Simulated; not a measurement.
Reactions of `[SiH3][SiH]1CC1`.

Calculated with an electronic-structure code (gas phase, PBE0-D4/def2-TZVP geometries, no zero-point term in ΔE). CCSD(T)/CBS adds triple-zeta CCSD(T) − MP2 to the extrapolated MP2 energy (def2 sets, frozen cores). This one scheme is used for every species, atoms too. DFT in def2-TZVPP. B3LYP here is the variant with VWN-RPA as its local correlation; programs differ in this. No spin–orbit coupling; open shells (•) take unrestricted orbitals. Spin–orbit coupling would lower the free atoms: a little for C, Si. For Br, Se outer-core shells are correlated without core-valence functions, so the limit isn't a true one: a few kJ/mol of doubt a bond, and 10 to 20 or more in all where bonds break to atoms. Scalar relativity is left out up to krypton. Each species was taken in one conformer, which may not be the lowest.

| reaction | PBE-D4 (kJ/mol) | B3LYP-D4 (kJ/mol) | PBE0-D4 (kJ/mol) | B2PLYP (kJ/mol) | CCSD(T)/CBS(def2) (kJ/mol) |
| --- | --- | --- | --- | --- | --- |
| `[SiH3][SiH]1CC1` → `C=C[SiH2][SiH3]` | -9 | -32 | -8 | -28 | -25 |
| `[SiH3][SiH]1CC1` + `[F][AlH][O][SiH3]` → `F[SiH]1CC1` + `[SiH3][O][AlH][SiH3]` | 74 | 73 | 73 | 75 | 76 |
| `[SiH3][SiH]1CC1` + `FCOC(F)[SiH3]` → `FC[SiH]1CC1` + `FC([SiH3])O[SiH3]` | -67 | -88 | -71 | -90 | -88 |
| `[SiH3][SiH]1CC1` + `[SiH3]CC[SeH]` → `[SiH3]C[SiH]1CC1` + `[SiH3]C[SeH]` | -25 | -36 | -31 | -38 | -39 |
| `[SiH3][SiH]1CC1` + `C=NCS` → `C1C[SiH2]1` + `C=NCS[SiH3]` | -38 | -47 | -41 | -47 | -48 |
| `[SiH3][SiH]1CC1` → 2 C• + 8 H• + 2 Si• | 4126 | 4093 | 4098 | 4043 | 4095 |
| `[SiH3][SiH]1CC1` + `BCC(N)(F)F` → `NC(F)(F)[SiH3]` + `BC[SiH]1CC1` | -7 | -1 | 3 | 3 | 4 |
| `[SiH3][SiH]1CC1` → `C1C[SiH2]1` + `[SiH2]` | 262 | 243 | 267 | 240 | 247 |
| `[SiH3][SiH]1CC1` + HBr → `Br[SiH]1CC1` + SiH₄ | -67 | -80 | -73 | -85 | -83 |
| `[SiH3][SiH]1CC1` + `C=CCN` → `C=CCN[SiH3]` + `C1C[SiH2]1` | -24 | -42 | -29 | -44 | -40 |

Largest T1 diagnostic: 0.014, for `[SiH2]`.

Wall-clock times of runs on species here (2 to 15 atoms): PBE-D4/def2-TZVPP single point (23 runs), 0.3 to 4.5 s each; B3LYP-D4/def2-TZVPP single point (23 runs), 0.3 to 10 s each; PBE0-D4/def2-TZVP relaxation (23 runs), 1.3 to 69 s each; PBE0-D4/def2-TZVP vibrational analysis (14 runs), 0.9 s to 4.2 min each. They ran on 2 to 4 threads of various AMD EPYC, Arm Neoverse and Intel Xeon processors (where recorded). Some hosts were shared with other jobs. The program was a development build.
